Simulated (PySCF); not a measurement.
Species: C5H6OS (charge -1 and doublet state).
Geometry (GFN2-xTB, Å), atoms numbered from 1 in this order:
```
atom  x, y, z in Å
O1     2.310    0.206    0.887
C2     1.787   -0.454   -0.304
C3     0.364   -0.209   -0.580
C4    -0.747   -0.810    0.040
C5    -1.934   -0.136   -0.159
C6    -1.778    1.130   -0.718
S7    -0.107    1.394   -1.235
H8     1.821    1.036    0.939
H9     1.970   -1.522   -0.133
H10    2.409   -0.117   -1.150
H11   -0.656   -1.757    0.556
H12   -2.904   -0.501    0.156
H13   -2.539    1.739   -1.179
```

The hyperfine couplings belong to this conformer and change with its torsions.

Identity: `OC[C-]1[CH]C=CS1` [radical] (charge -1).

Level of theory: UKS B3LYP, pcH-1 on C H O S, non-relativistic, mean-field spin-orbit, GIAO in PySCF. Whether the extra electron is bound in the gas phase wasn't checked; a finite basis holds it in any case. The geometry wasn't refined by DFT: couplings that depend on bond lengths, twists or pyramidal angles can differ widely from those at the functional's own minimum, by a factor of two or more for some ions and for spin on atoms past the first row. No stability test was run, so a lower SCF solution isn't excluded.

The Mulliken spin populations are largest on C6 (+0.41), C3 (+0.35), S7 (+0.15) and C4 (+0.09).

(1) Find Q in a(H) = Q·ρ(C) for the protons on the planar carbons that carry spin.

Results:

(1) 
```tsv
H	C	ρ(C)	a(H) (G)	a/ρ (G)
H11	C4	+0.089	-2.82	-31.9
```

One proton gives one ratio, Q = -31.9 G, and no test of linearity. In McConnell's picture π spin on carbon polarises the C–H bond and leaves opposite spin at the proton, which makes Q negative, as found here.

Couplings in gauss use g_iso = 2.0045.

The SMILES draws the unpaired electron on C4; the largest computed Mulliken spin population is on C6 (0.41 against 0.09).

Cost: the PySCF run behind this (13 atoms in its input) took 66 s on one thread of Arm Neoverse V1, with a peak memory of 0.88 GiB. The host was shared, so the time is rough.
